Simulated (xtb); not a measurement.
xtb was given this input:
```
$ xtb mol.xyz --gfn 1 --uhf 1 --etemp 5000 --json

# file mol.xyz
2

O     -0.00000000    -0.00000000    -0.10703611
H      0.00000000     0.00000000     0.85628892
```

Task: Give the partial charges in atom order at the level GFN1-xTB (xtb).

Result: O1 -0.38, H2 0.38

Task: Estimate the dipole moment that GFN1-xTB returns for this input.

Result: 2.50 D

Task: What total energy (a free energy at this electronic temperature) does GFN1-xTB give?

Result: -5.089465 Ha
